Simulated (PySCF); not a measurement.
## 17O chemical shifts

Level of theory: GFN2-xTB geometry, GIAO PBE0/pcSseg-1 shieldings, in PySCF (relativity neglected, equivalent nuclei averaged, gas phase, one computed conformer).

Shieldings were converted by a linear fit to measured shifts: 17O (scatter 10.7 ppm rms, 12.2 ppm with the 3 outliers that the fit left out vs liquid water, solution or neat liquid). Occasional misses reach two or three times the rms, and more in compound classes unlike the fitted ones.

Q: Give the 17O shifts of `C=CC[Si@@H](N)OC`, `CO[SiH2]NC1CC1`, `C=CCN[SiH2]OC`, `C[Si@H](O[SiH3])[Si@@H](C)P`, `C=C[Si@@H](O)N(C)C`, `O[Si@H]1CCCNC1`, `CN(C)[Si@@H]1NC[Si@@H](O)N1`.

A: 
```
                   compound             environment  δ (ppm)
           C=CC[Si@@H](N)OC  oxygen bonded to C, Si    -19.3
             CO[SiH2]NC1CC1  oxygen bonded to C, Si    -32.3
              C=CCN[SiH2]OC  oxygen bonded to C, Si    -43.1
C[Si@H](O[SiH3])[Si@@H](C)P   oxygen bonded to 2 Si    -31.4
         C=C[Si@@H](O)N(C)C  oxygen bonded to Si, H     -1.3
             O[Si@H]1CCCNC1  oxygen bonded to Si, H    -24.0
CN(C)[Si@@H]1NC[Si@@H](O)N1  oxygen bonded to Si, H      8.5
```

Timing: 7 timed runs behind this (PBE0/pcSseg-1 NMR shielding; inputs of 18 to 22 atoms) took 29 s to 2.2 min of wall time each (median 53 s), on one thread of various Arm Neoverse and Intel Xeon processors. The hosts were shared with other jobs.
